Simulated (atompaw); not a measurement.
LDA (PW92) PAW (atompaw) dataset for Ra (Z = 88), scalar-relativistic all-electron reference.

The input file (atompaw 4.2.0.5):

```
Ra 88
LDA-PW scalarrelativistic loggrid 2001 logderivrange -5 5 251
7 7 6 4 0 0
7 1 0
6 2 0
0 0 0
c
c
c
c
c
v
v
c
c
c
c
v
v
c
c
c
v
c
3
3.00 2.60 2.50 1.75
n
n
y
0.25
n
y
0.5
y
1.4
n
custom polynom2 7 10 vanderbiltortho besselshape
4 0.5 troulliermartins
2.50
3.00
3.00
3.00
3.00
3.00
3.00
3.00
PWSCFOUT
UPFDX 0.0125d0 UPFXMIN -7.d0 UPFZMESH 88.d0
END
```

Command:

```bash
atompaw < Ra.input > Ra.log
```

Output (summary file):

```
Completed calculations for Ra (AE)

 Exchange-correlation type: LDA, Perdew-Wang correlation

 Radial integration grid is logarithmic
 r0 =   7.8597703E-05 h =   6.9165979E-03   n =      2001 rmax =   8.0000000E+01

 Scalar relativistic calculation

 AEatom converged in  36 iterations
   nz     =  88.00
   delta  =       6.654375745039E-15

 All Electron Orbital energies:
  n  l      occupancy      energy
  1  0      2.0000000E+00 -7.6560023E+03
  2  0      2.0000000E+00 -1.4070868E+03
  3  0      2.0000000E+00 -3.4900588E+02
  4  0      2.0000000E+00 -8.5559969E+01
  5  0      2.0000000E+00 -1.7827535E+01
  6  0      2.0000000E+00 -2.5863523E+00
  7  0      2.0000000E+00 -2.5143430E-01
  2  1      6.0000000E+00 -1.1854919E+03
  3  1      6.0000000E+00 -2.8679216E+02
  4  1      6.0000000E+00 -6.5209637E+01
  5  1      6.0000000E+00 -1.1730774E+01
  6  1      6.0000000E+00 -1.2276457E+00
  7  1      0.0000000E+00 -7.7699489E-02
  3  2      1.0000000E+01 -2.2915751E+02
  4  2      1.0000000E+01 -4.3515286E+01
  5  2      1.0000000E+01 -5.0901574E+00
  6  2      0.0000000E+00 -1.0531551E-01
  4  3      1.4000000E+01 -2.0050084E+01

 Total energy
   Total                    :   -49923.06241425550979

 ---
 Completed calculations for Ra (SC)

 Exchange-correlation type: LDA, Perdew-Wang correlation

 Radial integration grid is logarithmic
 r0 =   7.8597703E-05 h =   6.9165979E-03   n =      2001 rmax =   8.0000000E+01

 Scalar relativistic calculation

 SCatom converged in   5 iterations
   nz     =  88.00
   delta  =       3.875166261503E-14

 Valence Electron Orbital energies:
  n  l      occupancy      energy
   6  0      2.0000000E+00 -2.5863523E+00
   7  0      2.0000000E+00 -2.5143429E-01
   6  1      6.0000000E+00 -1.2276457E+00
   7  1      0.0000000E+00 -7.7699490E-02
   6  2      0.0000000E+00 -1.0531551E-01

 Total energy
   Total                    :   -49923.06241421813320
   Valence                  :     -885.37769077427140

 PAW parameters:
       lmax =            3
         rc =    3.0148020275862750
        irc =         1527
   rc_shape =    2.6072122188646389
    rc_vloc =    2.5012251469868980
    rc_core =    1.7577259308708957
   Vloc: Norm-conserving Troullier-Martins with l= 4;e=   5.0000E-01
   Projector type: improved polynomial pseudization + Vanderbilt ortho.
   Bessel compensation charge shape zeroed at   2.6072E+00

 Number of basis functions     8
 No.   n  nodes  l      Energy         Cp coeff         Occ
  1    6    5    0   -0.2586352E+01  0.7327747E+00  0.2000000E+01
  2    7    6    0   -0.2514343E+00  0.8196763E+01  0.2000000E+01
  3    6    4    1   -0.1227646E+01  0.1254234E+01  0.6000000E+01
  4    7    5    1   -0.7769949E-01  0.2527860E+02  0.0000000E+00
  5    6    3    2   -0.1053155E+00  0.2939268E+03  0.0000000E+00
  6  999    4    2    0.2500000E+00  0.4771072E+02  0.0000000E+00
  7  999    1    3    0.5000000E+00  0.4303184E+00  0.0000000E+00
  8  999    2    3    0.1400000E+01 -0.4233652E+01  0.0000000E+00

 Eigenvalues of overlap operator (in the basis of projectors):
    1        3.81201838E-01
    2        7.32925156E-01
    3        7.65584890E-01
    4        2.10671234E+00
    5        2.14739912E+03
    6        6.36861651E+03
    7        1.24792851E+04
    8        1.99532862E+04

 Orbital leakage outside PAW augmentation regions
   orb  is_core?  %out_of_sphere
   1 0    T           0.00
   2 0    T           0.00
   3 0    T           0.00
   4 0    T           0.00
   5 0    T           0.00
   6 0    F           1.90
   7 0    F          88.03
   2 1    T           0.00
   3 1    T          -0.00
   4 1    T           0.00
   5 1    T           0.00
   6 1    F          10.67
   7 1    F          96.54
   3 2    T           0.00
   4 2    T           0.00
   5 2    T           0.01
   6 2    F          70.70
   4 3    T           0.00

 Summary of PAW energies
   Total valence energy     :   -885.37772275535565
   Smooth energy            :      1.97791611509670
   One center               :   -887.35563887045237
   Smooth kinetic           :      4.88159820418789
   Vloc energy              :     -3.47433182781007
   Smooth exch-corr         :     -9.23014073829138
   One-center xc            :   -837.92109777713938
```

The run took about 15 s on one core of a shared server CPU.
